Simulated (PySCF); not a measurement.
Screening by computed properties: pick the candidate that meets the target.

All species are isolated and taken at one optimised geometry, non-relativistic unless stated. Electronic properties by PySCF.

The conformers computed, where there is a choice (atom-mapped SMILES and torsion angles):
- `[CH2:1]=[CH:2]/[C:3]([SiH3:4])=[P:5]\[CH2:6][C:7]#[N:8]`: C1–C2–C3–Si4 -118°, C3–P5–C6–C7 53°
- `[CH2:1]=[C:2]([CH3:3])[Si@@:4]1([O:5][SiH3:6])[O:7][CH2:8][C:9]1=[CH2:10]`: C1–C2–Si4–O5 7°, C2–Si4–O5–Si6 171°
- `[CH2:1]=[N:2][C@@H:3]1[CH:4]=[CH:5][C:6]([C:7]#[N:8])=[CH:9]1`: C1–N2–C3–C4 10°
- `[CH2:1]=[CH:2][P@:3](=[CH2:4])([CH3:5])[CH2:6][SiH3:7]`: C1–C2–P3–C4 -13°, C2–P3–C6–Si7 -76°
- `[CH3:1][CH2:2][CH2:3][C:4]#[C:5][CH2:6][Si@@H:7]1[CH2:8][C@@H:9]1[F:10]`: C1–C2–C3–C4 63°, C5–C6–Si7–C8 -178°
- `[SiH3:1][N:2]([SiH3:3])[CH2:4][SiH2:5][Si@H:6]([SiH3:7])[Cl:8]`: Si1–N2–C4–Si5 -80°, N2–C4–Si5–Si6 -39°, C4–Si5–Si6–Si7 54°

The conformers of `O=C1CCSC[C@H]1CF` aren't listed.

Question: Wanted: HOMO–LUMO gap above 5.85 eV (PBE0/pcSseg-1) and HOMO energy above -7.36 eV (PBE0/pcSseg-1), at GFN2-xTB geometries. Which candidate meets both?
A. `C=C/C([SiH3])=P\CC#N`
B. `C=N[C@@H]1C=CC(C#N)=C1`
C. `C=C[P@](=C)(C)C[SiH3]`
D. `FC1=COC=C(F)O1`
E. `O=C1CCSC[C@H]1CF`
F. `C=C(C)[Si@@]1(O[SiH3])OCC1=C`

Answer: E. Computed values:
```csv
species,HOMO–LUMO gap,HOMO energy
C=C[P@](=C)(C)C[SiH3],4.80 eV,-5.38 eV
C=C/C([SiH3])=P\CC#N,5.00 eV,-7.41 eV
C=N[C@@H]1C=CC(C#N)=C1,5.28 eV,-7.31 eV
FC1=COC=C(F)O1,5.79 eV,-6.14 eV
O=C1CCSC[C@H]1CF,5.90 eV,-6.85 eV
C=C(C)[Si@@]1(O[SiH3])OCC1=C,6.96 eV,-7.57 eV
```

Question: Wanted: dipole moment between 1.8 D and 4 D (PBE0/pcSseg-1) and smallest rotational constant below 0.7 GHz (GFN2-xTB), at GFN2-xTB geometries. Which candidate meets both?
A. `C=C/C([SiH3])=P\CC#N`
B. `CCCC#CC[Si@@H]1C[C@@H]1F`
C. `[SiH3]N([SiH3])C[SiH2][Si@H]([SiH3])Cl`
D. `FC1=COC=C(F)O1`
E. `C=N[C@@H]1C=CC(C#N)=C1`

Answer: B. Computed values:
```csv
species,dipole moment,smallest rotational constant
FC1=COC=C(F)O1,1.39 D,1.252 GHz
[SiH3]N([SiH3])C[SiH2][Si@H]([SiH3])Cl,1.66 D,0.462 GHz
CCCC#CC[Si@@H]1C[C@@H]1F,1.88 D,0.394 GHz
C=C/C([SiH3])=P\CC#N,3.10 D,0.842 GHz
C=N[C@@H]1C=CC(C#N)=C1,4.56 D,0.908 GHz
```

Cost: 8 timed runs behind this (PBE0/pcSseg-1 NMR shielding; inputs of 10 to 23 atoms) took 13 s to 2 min of wall time each (median 30 s), on one thread of various AMD EPYC, Arm Neoverse and Intel Xeon processors (where recorded). Some hosts were shared with other jobs.
